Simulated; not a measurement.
Reactions of CH3BClFO (`BC(O)(F)Cl`).

Program: an electronic-structure code. Geometries: PBE0-D4/def2-TZVP. ΔE: electronic, gas phase. CCSD(T)/CBS adds triple-zeta CCSD(T) − MP2 to the extrapolated MP2 energy (def2 sets, frozen cores). This one scheme is used for every species. DFT in def2-TZVPP. For Ge outer-core shells are correlated without core-valence functions, which leaves a few kJ/mol of doubt a bond. Scalar relativity is left out up to krypton. One conformer a species, not always the lowest. Close contacts that the SMILES don't draw, and that count in the energies: O···B 1.81 Å in `BC(O)(F)Cl`; Cl···B 2.15 Å in `BC(F)Cl`; Cl···B 2.11 Å in `B[C](F)(Cl)[GeH3]`.

```
                                                         reaction  ωB97M-V (kJ/mol)  ωB97X-V (kJ/mol)  MP2/CBS(def2) (kJ/mol)
              `BC(O)(F)Cl` + `B[SiH2]O` → `BO[SiH2]B` + `OC(F)Cl`              -167              -170                    -169
                              `BC(O)(F)Cl` + H₂ → `BC(F)Cl` + H₂O               -86               -83                     -97
                              `BC(O)(F)Cl` + H₂ → `OC(F)Cl` + BH₃               -38               -43                     -37
                  `BC(O)(F)Cl` + GeH₄ → `B[C](F)(Cl)[GeH3]` + H₂O               -42               -37                     -64
                                        `BC(O)(F)Cl` → `OBC(F)Cl`              -210              -209                    -218
                `BC(O)(F)Cl` + `BNCC=C` → `BN(B)CC=C` + `OC(F)Cl`              -124              -125                    -131
                                        `BC(O)(F)Cl` → `COB(F)Cl`              -485              -482                    -502
        `BC(O)(F)Cl` + `O[SiH](S)Cl` → `BO[SiH](S)Cl` + `OC(F)Cl`              -156              -159                    -158
`BC(O)(F)Cl` + `C[CH2][Zn][F]` → `[BH2][Zn][CH2]C` + `OC(F)(F)Cl`               134               133                     158
        `BC(O)(F)Cl` + `OC[SiH](F)F` → `BOC[SiH](F)F` + `OC(F)Cl`              -176              -178                    -178
```

Question: Give the CCSD(T)/CBS values in the same order. (Estimate.)

Answer: Computed: -170, -97, -42, -57, -217, -129, -494, -160, 145, -179 kJ/mol.

Largest T1 diagnostic: 0.015, for `C[CH2][Zn][F]`.

Wall times of runs on species here (2 to 15 atoms): PBE0-D4/def2-TZVPP single point (21 runs), 0.05 to 4.2 s each; wB97X-V/def2-TZVPP single point (21 runs), 0.15 to 11 s each; B97M-V/def2-TZVPP single point (16 runs), 0.15 to 12 s each; PBE0-D4/def2-TZVP relaxation (21 runs), 0.15 to 66 s each; CCSD(T)/def2-TZVPP single point (19 runs), 0.1 s to 12 min each; PBE0-D4/def2-TZVP vibrational analysis (16 runs), 0.15 s to 3.9 min each. They ran on 2 to 4 threads of various AMD EPYC, Arm Neoverse and Intel Xeon processors (where recorded). Some hosts were shared, and the program was a development build.
